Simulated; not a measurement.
Rn69+, 17 electrons, occupied as [Ne] 3s2 3p5.

Method: scalar-relativistic Kohn-Sham, LB94 model potential, spin-polarised, spherical densities, finite nucleus; open shells are filled with parallel spins first (spin-orbit coupling, left out, can overturn this in heavy ions); Fermi nuclear charge, rms radius 5.6915 fm; computed with a radial shooting solver on a logarithmic mesh with Libxc functionals.

Energy parts (hartree):
kinetic: 21230.4166
electron-nucleus: -40575.9661
Hartree: 1668.1762
(The LB94 potential has no energy functional, so no total or exchange-correlation energy is given.)

Orbitals (lengths in bohr, moments of r in powers of bohr; r(max) is where P^2 peaks):
orbital  occ.  eigenvalue (hartree)      <r>    r(max)
1s up       1             -3848.828  0.01502  0.009119
1s down     1             -3848.821  0.01502  0.009119
2s up       1             -872.4315  0.06263   0.05318
2s down     1             -872.3635  0.06264   0.05319
2p up       3             -773.0067  0.05727   0.04464
2p down     3             -772.8884  0.05728   0.04465
3s up       1             -345.4145   0.1533    0.1449
3s down     1             -345.1423   0.1533    0.1448
3p up       3             -316.6890   0.1532    0.1443
3p down     2             -316.4289   0.1532    0.1442

The highest occupied level is 3p down at -8610.5 eV. Summed over all electrons, <r^2> = 0.2233 bohr^2, which gives a Langevin (diamagnetic) susceptibility term of -0.177 x 10^-6 cm^3/mol. The electron density at the nucleus is 4.086e+06 e/bohr^3 (large components only).

Cost: the run behind this took 0.2 s (wall time) on one thread (processor not recorded).
